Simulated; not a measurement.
Ho3+, 64 electrons, occupied as [Xe] 4f10. Method: scalar-relativistic Kohn-Sham, AM05, spin-polarised, spherical densities, finite nucleus; open shells are filled with parallel spins first (spin-orbit coupling, left out, can overturn this in heavy ions); Fermi nuclear charge, rms radius 5.2022 fm; computed with a radial shooting solver on a logarithmic mesh with Libxc functionals.

Unscreened Slater integrals over Kohn-Sham orbitals (cm^-1). They are taken over the spin-up orbitals.

integral,value
"F0(4f,4f)",263050
"F2(4f,4f)",123820
"F4(4f,4f)",77439
"F6(4f,4f)",55641
"F0(4f,5p)",164260
"F2(4f,5p)",56024
"G2(4f,5p)",28792
"G4(4f,5p)",22300
"F0(4f,5s)",184460
"G3(4f,5s)",33970
"F0(5p,5p)",136660
"F2(5p,5p)",73779
"F0(5p,5s)",146090
"G1(5p,5s)",97685
"F0(5s,5s)",158420

Derived for the open shells (J is the average intra-shell exchange parameter used in DFT+U). 4f: F4/F2 = 0.625, F6/F2 = 0.449, J = (286 F2 + 195 F4 + 250 F6)/6435 = 10010 cm^-1.

Cost: the run behind this took 0.29 s of wall time on one thread (processor not recorded).
